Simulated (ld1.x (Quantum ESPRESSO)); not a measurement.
## Transferability test, ultrasoft potential for nitrogen (N)

ld1.x (Quantum ESPRESSO) 7.5 input, shortened:

```
&input
   title='N', zed=7., rel=1, dft='PZ', iswitch=3,
   config='[He] 2s2 2p2.75 3d-2'
 /
 &inputp
   pseudotype=3, tm=.true., lloc=-1, rcloc=0.65,
   nlcc=.false.,
   which_augfun='PSQ', rmatch_augfun=0.55
 /
5
2S  1  0   2.00   0.00  0.55  0.80  0.0
2S  1  0   0.00  -1.10  0.55  0.80  0.0
2P  2  1   2.75   0.00  1.05  1.20  0.0
2P  2  1   0.00   0.70  1.05  1.20  0.0
3D  3  2  -2.00   0.35  0.80  1.00  0.0
 &test
   configts(1)='2s2 2p2.75'
 /
```

Energies are relative to the spin-unpolarised reference configuration 2s2 2p2.75; without spin polarisation the order of configurations can differ from experiment. Spin-polarised rows fill each open shell by Hund’s rule, majority spin first.

Its overlap operator is not positive definite in a basis up to 400 Ry (lowest eigenvalue d -1.19), so the file is unfit for use: the generalised eigenproblem breaks down once the basis is large enough, and its test numbers describe a broken file.

```tsv
valence configuration	charge	ΔE all-electron (eV)	error AE − PS (meV)
2s2 2p3	0	-2.187	+0.3
2s2 2p2	+1	11.545	+4.0
2s2 2p1	+2	40.515	+55
2s1 2p4	0	9.017	+41
2s2 2p3.3	-0.3	-3.852	+0.9
2s1 2p0	+4	165.153	+576
2s0 2p5	0	20.266	+158
2s2 2p2.75 (spin-polarised)	+0.25	-2.607	+310
2s2 2p3 (spin-polarised)	0	-5.079	+329
```

Levels in the configuration 2s0 2p5:

```csv
level,all-electron (eV),pseudo (eV)
2p,-8.005,-8.008
```

The ghost test of this file was not conclusive.

Time and hardware: the run behind this took 1.2 s of wall time on one thread (processor not recorded).
